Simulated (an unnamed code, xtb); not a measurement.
## Relative energy of two isomers of C5H7ClF2O

Structure X is `F[C@@H]1OCC[C@@H]1[C@@H](F)Cl`, a singlet and structure Y is `C/C=C(/CCl)OC(F)F`, a singlet. Both are isolated molecules in the gas phase, relaxed with PBE-D3(BJ)/def2-SVP; each stands in its lowest conformer found.

Problem. Estimate which is lower in electronic energy at CCSD(T)/def2-SVP + ΔMP2/def2-TZVPP, and by roughly how much.

Solution. The CCSD(T)/def2-SVP + ΔMP2/def2-TZVPP calculation puts structure X lower, by 0.495 eV.

The same difference at several levels:

| level | geometry | E(Y) − E(X) (eV) | departure from the last row (eV) | job, with rough time for the two |
| --- | --- | --- | --- | --- |
| GFN2-xTB | GFN2-xTB | +0.779 | +0.285 | optimisation |
| HF/STO-3G | GFN2-xTB | +1.606 | +1.111 | single point, 0.6 s |
| r2SCAN-D4/def2-SVP | GFN2-xTB | +0.510 | +0.015 | single point, 5.8 s |
| PBE-D3(BJ)/def2-SVP | PBE-D3(BJ)/def2-SVP | +0.426 | −0.068 | optimisation, 60 s |
| HF/def2-SVP | PBE-D3(BJ)/def2-SVP | +0.376 | −0.119 | part of the CCSD(T) run |
| MP2/def2-SVP | PBE-D3(BJ)/def2-SVP | +0.496 | +0.001 | part of the CCSD(T) run |
| CCSD(T)/def2-SVP | PBE-D3(BJ)/def2-SVP | +0.455 | −0.040 | single point |
| CCSD(T)/def2-SVP + ΔMP2/def2-TZVPP | PBE-D3(BJ)/def2-SVP | +0.495 |  | single point, 4.3 min |

As drawn, Y has 1 C=C in place of 2 C–C. Structure X has a 5-membered ring, Y no ring.

None of the levels shown reverses the order. The largest departure from CCSD(T)/def2-SVP + ΔMP2/def2-TZVPP is that of HF/STO-3G, 1.111 eV. The last row adds to CCSD(T) the change of the MP2 difference between the two basis sets, here +0.040 eV.

With thermal terms from frequencies at re-optimised GFN2-xTB minima (ideal gas, soft modes damped towards free rotors, one conformer each, 298.15 K, 1 atm): on the last row, ΔE + ΔZPE = +0.406, ΔH = +0.446, ΔG = +0.356 eV.

The correlated steps freeze 13 core orbitals. Mirror images aren't counted in ΔG. Run with the unnamed code, xtb 6.7.1; the last row on 4 threads of Arm Neoverse V1 on a shared host.

Wall-clock times with 16 atoms in the input: unnamed code (10 runs), 0.3 s to 1.8 min each. They ran on 4 threads of Arm Neoverse V1. Each time covers all that its run computed. The machines were shared, and the unnamed code was a development build.
